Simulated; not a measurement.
All-electron atom: At16+ in [Xe] 4f14 5d1.

All-electron calculation, scalar-relativistic Kohn-Sham, BLYP, spin-polarised, spherical densities, point nucleus; open shells are filled with parallel spins first (spin-orbit coupling, left out, can overturn this in heavy ions). Program: a radial shooting solver on a logarithmic mesh with Libxc functionals.

Energy parts (hartree):
| part | energy |
|---|---|
| total | -22785.7705 |
| kinetic | 26063.4571 |
| electron-nucleus | -56286.2879 |
| Hartree | 7837.1461 |
| exchange-correlation | -400.0857 |

Orbitals (lengths in bohr, moments of r in powers of bohr):
\begin{tabular}{lrrrrr}
orbital & occ. & eigenvalue (hartree) & <r> & <r^2> & <r^4> \\ \hline
1s up & 1 & -3538.411 & 0.01527 & 0.0003247 & 2.946e-07 \\
1s down & 1 & -3538.411 & 0.01527 & 0.0003247 & 2.946e-07 \\
2s up & 1 & -651.4395 & 0.06427 & 0.004904 & 0.00004186 \\
2s down & 1 & -651.4320 & 0.06427 & 0.004904 & 0.00004186 \\
2p up & 3 & -555.6870 & 0.05882 & 0.004235 & 0.00003567 \\
2p down & 3 & -555.6808 & 0.05882 & 0.004235 & 0.00003567 \\
3s up & 1 & -167.9277 & 0.1658 & 0.03146 & 0.001491 \\
3s down & 1 & -167.9247 & 0.1658 & 0.03146 & 0.001491 \\
3p up & 3 & -140.7701 & 0.1684 & 0.03290 & 0.001694 \\
3p down & 3 & -140.7667 & 0.1684 & 0.03290 & 0.001694 \\
3d up & 5 & -114.4231 & 0.1527 & 0.02727 & 0.001299 \\
3d down & 5 & -114.4176 & 0.1527 & 0.02727 & 0.001299 \\
4s up & 1 & -48.48008 & 0.3624 & 0.1481 & 0.03147 \\
4s down & 1 & -48.47293 & 0.3624 & 0.1481 & 0.03147 \\
4p up & 3 & -39.56526 & 0.3872 & 0.1702 & 0.04240 \\
4p down & 3 & -39.55836 & 0.3872 & 0.1702 & 0.04237 \\
4d up & 5 & -29.66613 & 0.4040 & 0.1879 & 0.05472 \\
4d down & 5 & -29.65785 & 0.4039 & 0.1878 & 0.05463 \\
4f up & 7 & -18.82811 & 0.4106 & 0.1987 & 0.07175 \\
4f down & 7 & -18.81821 & 0.4103 & 0.1983 & 0.07139 \\
5s up & 1 & -17.92955 & 0.7541 & 0.6331 & 0.5527 \\
5s down & 1 & -17.88368 & 0.7531 & 0.6316 & 0.5504 \\
5p up & 3 & -15.11130 & 0.8294 & 0.7676 & 0.8177 \\
5p down & 3 & -15.05769 & 0.8285 & 0.7662 & 0.8157 \\
5d up & 1 & -11.80165 & 0.9361 & 0.9833 & 1.368 \\
5d down & 0 & -11.74340 & 0.9360 & 0.9835 & 1.371 \\
\end{tabular}

The highest occupied level is 5d up at -321.14 eV. Spin moment in Bohr magnetons: 1. For comparison, the ionisation energy in NIST's Atomic Spectra Database is 335 eV (theoretical). In exact Kohn-Sham theory the highest level is minus the ionisation energy, but local and semilocal functionals leave it too shallow, through self-interaction and a potential that decays too fast; potentials with the right tail come closer. The density falls to 0.001 e/bohr^3 at r = 1.93 bohr.

The run behind this took 0.39 s of wall time on one thread (processor not recorded).
